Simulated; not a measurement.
Cf90+, 8 electrons, occupied as [He] 2s2 2p4. Method: Dirac Kohn-Sham, PBE, spin-unpolarised, spherical densities, finite nucleus; open shells fill j = l - 1/2 first; Fermi nuclear charge, rms radius 5.84 fm (estimated from 0.836 A^(1/3) + 0.57 fm); computed with a radial shooting solver on a logarithmic mesh with Libxc functionals.

Normalised radial functions P(r) = r R(r) (large component), r in bohr:

```
   r/bohr * 1s1/2 (the largest magnitude, 7.25, reaches the edge; | marks zero)
 0.001071 |                         *
 0.001198 |                           *
 0.001329 |                             *
 0.001475 |                               *
 0.001637 |                                *
 0.001816 |                                  *
 0.002015 |                                    *
 0.002254 |                                      *
 0.002501 |                                        *
 0.002775 |                                          *
 0.003079 |                                            *
 0.003417 |                                              *
 0.003821 |                                                *
  0.00424 |                                                  *
 0.004705 |                                                   *
 0.005221 |                                                    *
 0.005793 |                                                     *
 0.006479 |                                                      *
  0.00719 |                                                      *
 0.007978 |                                                      *
 0.008852 |                                                     *
 0.009822 |                                                    *
  0.01099 |                                                  *
  0.01219 |                                                *
  0.01353 |                                             *
  0.01501 |                                          *
  0.01665 |                                       *
  0.01848 |                                   *
  0.02067 |                              *
  0.02293 |                          *
  0.02545 |                      *
  0.02824 |                  *
  0.03133 |              *
  0.03505 |          *
  0.03889 |       *
  0.04315 |     *
  0.04788 |   *
  0.05312 |  *
  0.05942 | *
  0.06593 |*
  0.07316 *
  0.08118 *
  0.09007 *
   0.1007 *
   0.1118 *
    0.124 *
   0.1376 *
   0.1527 *
   0.1695 *
   0.1895 *
   0.2103 *
   0.2334 *
    0.259 *
   0.2873 *
   0.3214 *
   0.3566 *
   0.3957 *
```

1s1/2: eigenvalue -146110 eV, 0 radial nodes, <r> = 0.0124 bohr, 90 % of the charge inside 0.0231 bohr.

The calculation behind this took 0.04 s of wall time on one thread (processor not recorded).
